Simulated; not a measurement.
Species: Hs+. Configuration: [Rn] 5f14 6d5 7s1 7p1 (not the ground configuration).

All-electron calculation, scalar-relativistic Kohn-Sham, PBEsol, spin-polarised, spherical densities, finite nucleus; open shells are filled with parallel spins first (spin-orbit coupling, left out, can overturn this in heavy ions); Fermi nuclear charge, rms radius 5.97 fm (estimated from 0.836 A^(1/3) + 0.57 fm). Program: a radial shooting solver on a logarithmic mesh with Libxc functionals.

Energy parts (eV):
part                       energy
total                 -1156897.56
kinetic                1485571.48
electron-nucleus      -3041482.34
Hartree                 416069.55
exchange-correlation    -17056.25

Orbitals (lengths in bohr, moments of r in powers of bohr; <r^-3> diverges for s and p1/2; r(max) is where P^2 peaks):
[
 {"orbital": "1s up", "occ.": "1", "eigenvalue (eV)": "-174082.5", "<1/r>": "170.5", "r(max)": "0.005806", "<r^-3>": "-"},
 {"orbital": "1s down", "occ.": "1", "eigenvalue (eV)": "-174082.4", "<1/r>": "170.5", "r(max)": "0.005806", "<r^-3>": "-"},
 {"orbital": "2s up", "occ.": "1", "eigenvalue (eV)": "-34817.95", "<1/r>": "40.29", "r(max)": "0.03684", "<r^-3>": "-"},
 {"orbital": "2s down", "occ.": "1", "eigenvalue (eV)": "-34817.80", "<1/r>": "40.29", "r(max)": "0.03684", "<r^-3>": "-"},
 {"orbital": "2p up", "occ.": "3", "eigenvalue (eV)": "-26836.33", "<1/r>": "29.84", "r(max)": "0.03347", "<r^-3>": "97400"},
 {"orbital": "2p down", "occ.": "3", "eigenvalue (eV)": "-26836.19", "<1/r>": "29.84", "r(max)": "0.03347", "<r^-3>": "97400"},
 {"orbital": "3s up", "occ.": "1", "eigenvalue (eV)": "-9238.358", "<1/r>": "14.50", "r(max)": "0.1060", "<r^-3>": "-"},
 {"orbital": "3s down", "occ.": "1", "eigenvalue (eV)": "-9238.293", "<1/r>": "14.50", "r(max)": "0.1060", "<r^-3>": "-"},
 {"orbital": "3p up", "occ.": "3", "eigenvalue (eV)": "-7096.298", "<1/r>": "11.65", "r(max)": "0.1133", "<r^-3>": "25220"},
 {"orbital": "3p down", "occ.": "3", "eigenvalue (eV)": "-7096.233", "<1/r>": "11.65", "r(max)": "0.1133", "<r^-3>": "25220"},
 {"orbital": "3d up", "occ.": "5", "eigenvalue (eV)": "-5690.487", "<1/r>": "10.55", "r(max)": "0.09360", "<r^-3>": "2337"},
 {"orbital": "3d down", "occ.": "5", "eigenvalue (eV)": "-5690.379", "<1/r>": "10.55", "r(max)": "0.09360", "<r^-3>": "2337"},
 {"orbital": "4s up", "occ.": "1", "eigenvalue (eV)": "-2585.778", "<1/r>": "6.351", "r(max)": "0.2348", "<r^-3>": "-"},
 {"orbital": "4s down", "occ.": "1", "eigenvalue (eV)": "-2585.648", "<1/r>": "6.351", "r(max)": "0.2348", "<r^-3>": "-"},
 {"orbital": "4p up", "occ.": "3", "eigenvalue (eV)": "-1891.393", "<1/r>": "5.267", "r(max)": "0.2598", "<r^-3>": "7197"},
 {"orbital": "4p down", "occ.": "3", "eigenvalue (eV)": "-1891.270", "<1/r>": "5.267", "r(max)": "0.2598", "<r^-3>": "7197"},
 {"orbital": "4d up", "occ.": "5", "eigenvalue (eV)": "-1356.009", "<1/r>": "4.726", "r(max)": "0.2624", "<r^-3>": "625.4"},
 {"orbital": "4d down", "occ.": "5", "eigenvalue (eV)": "-1355.866", "<1/r>": "4.726", "r(max)": "0.2624", "<r^-3>": "625.4"},
 {"orbital": "4f up", "occ.": "7", "eigenvalue (eV)": "-843.5068", "<1/r>": "4.376", "r(max)": "0.2219", "<r^-3>": "146.4"},
 {"orbital": "4f down", "occ.": "7", "eigenvalue (eV)": "-843.3710", "<1/r>": "4.376", "r(max)": "0.2219", "<r^-3>": "146.4"},
 {"orbital": "5s up", "occ.": "1", "eigenvalue (eV)": "-649.5752", "<1/r>": "2.992", "r(max)": "0.4705", "<r^-3>": "-"},
 {"orbital": "5s down", "occ.": "1", "eigenvalue (eV)": "-649.2805", "<1/r>": "2.991", "r(max)": "0.4705", "<r^-3>": "-"},
 {"orbital": "5p up", "occ.": "3", "eigenvalue (eV)": "-420.9683", "<1/r>": "2.479", "r(max)": "0.5346", "<r^-3>": "1994"},
 {"orbital": "5p down", "occ.": "3", "eigenvalue (eV)": "-420.7036", "<1/r>": "2.478", "r(max)": "0.5347", "<r^-3>": "1993"},
 {"orbital": "5d up", "occ.": "5", "eigenvalue (eV)": "-229.8317", "<1/r>": "2.104", "r(max)": "0.5903", "<r^-3>": "150.1"},
 {"orbital": "5d down", "occ.": "5", "eigenvalue (eV)": "-229.5508", "<1/r>": "2.105", "r(max)": "0.5904", "<r^-3>": "150.2"},
 {"orbital": "5f up", "occ.": "7", "eigenvalue (eV)": "-54.8129", "<1/r>": "1.624", "r(max)": "0.6700", "<r^-3>": "23.28"},
 {"orbital": "5f down", "occ.": "7", "eigenvalue (eV)": "-54.1577", "<1/r>": "1.634", "r(max)": "0.6694", "<r^-3>": "23.55"},
 {"orbital": "6s up", "occ.": "1", "eigenvalue (eV)": "-116.9031", "<1/r>": "1.316", "r(max)": "0.9539", "<r^-3>": "-"},
 {"orbital": "6s down", "occ.": "1", "eigenvalue (eV)": "-115.5814", "<1/r>": "1.326", "r(max)": "0.9511", "<r^-3>": "-"},
 {"orbital": "6p up", "occ.": "3", "eigenvalue (eV)": "-59.7521", "<1/r>": "1.008", "r(max)": "1.163", "<r^-3>": "351.2"},
 {"orbital": "6p down", "occ.": "3", "eigenvalue (eV)": "-57.2080", "<1/r>": "1.024", "r(max)": "1.154", "<r^-3>": "365.7"},
 {"orbital": "6d up", "occ.": "5", "eigenvalue (eV)": "-17.0769", "<1/r>": "0.6651", "r(max)": "1.573", "<r^-3>": "13.83"},
 {"orbital": "6d down", "occ.": "0", "eigenvalue (eV)": "-13.1738", "<1/r>": "0.6755", "r(max)": "1.541", "<r^-3>": "14.62"},
 {"orbital": "7s up", "occ.": "1", "eigenvalue (eV)": "-18.2080", "<1/r>": "0.5008", "r(max)": "2.246", "<r^-3>": "-"},
 {"orbital": "7s down", "occ.": "0", "eigenvalue (eV)": "-14.1489", "<1/r>": "0.4933", "r(max)": "2.261", "<r^-3>": "-"},
 {"orbital": "7p up", "occ.": "1", "eigenvalue (eV)": "-8.7619", "<1/r>": "0.3522", "r(max)": "3.079", "<r^-3>": "38.55"}
]

The highest occupied level is 7p up at -8.762 eV. The configuration is held as typed, so some empty levels lie below it. The electron density at the nucleus is 2.816e+07 e/bohr^3 (large components only). The density falls to 0.001 e/bohr^3 at r = 4.56 bohr. Summed over all electrons, <r^2> = 76.72 bohr^2, which gives a Langevin (diamagnetic) susceptibility term of -60.8 x 10^-6 cm^3/mol. Spin moment in Bohr magnetons: 7. The spin density at the nucleus is 1088 e/bohr^3 (1s 2, 2s -8, 3s 4, 4s 5, 5s 2, 6s -164, 7s 1249).

Time and hardware: the calculation behind this took 0.34 s (wall time) on one thread (processor not recorded).
